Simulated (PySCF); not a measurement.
Species: 2,3-difluoropyridine, C₅H₃F₂N.
Bonds: F1–C2, C2–C3 (aromatic), C3–C4 (aromatic), C4–C5 (aromatic), C5–N6 (aromatic), N6–C7 (aromatic), C7–F8, C2–C7 (aromatic). Hydrogens: H9 on C3; H10 on C4; H11 on C5.

The geometry is computed with GFN2-xTB (gas phase).

(1) What internal coordinates does the optimisation give?

## Answers

(1) 
```
  bond  length (Å)
 F1–C2       1.340
 C2–C3       1.383
 C3–C4       1.388
 C4–C5       1.385
 C5–N6       1.323
 N6–C7       1.309
 C7–F8       1.333
 C2–C7       1.396
 C3–H9       1.079
C4–H10       1.078
C5–H11       1.080
```

A selection of angles:
```
    angle  degrees
 F1–C2–C3    120.4
 F1–C2–C7    121.2
 C3–C2–C7    118.4
 C2–C3–C4    118.3
 C2–C3–H9    119.6
 C4–C3–H9    122.1
 C3–C4–C5    118.6
C3–C4–H10    120.5
C5–C4–H10    120.9
 C4–C5–N6    123.0
C4–C5–H11    121.9
N6–C5–H11    115.2
 C5–N6–C7    118.6
 N6–C7–F8    116.7
 C2–C7–N6    123.2
 C2–C7–F8    120.2
```

The 8 heavy atoms lie in one plane (0.001 Å rms). The 6-membered ring C2–C3–C4–C5–N6–C7 has internal angles of 118.3° to 123.2°; it is planar, 0.00 Å rms from its mean plane, widest ring torsion 0°.

Point group: Cs (tolerance 0.08 Å). GFN2-xTB frequencies: not computed here.

Timing: the TDDFT CAM-B3LYP/def2-SVPD run behind this (11 atoms in its input) took 36 s of wall time on one thread (processor not recorded).
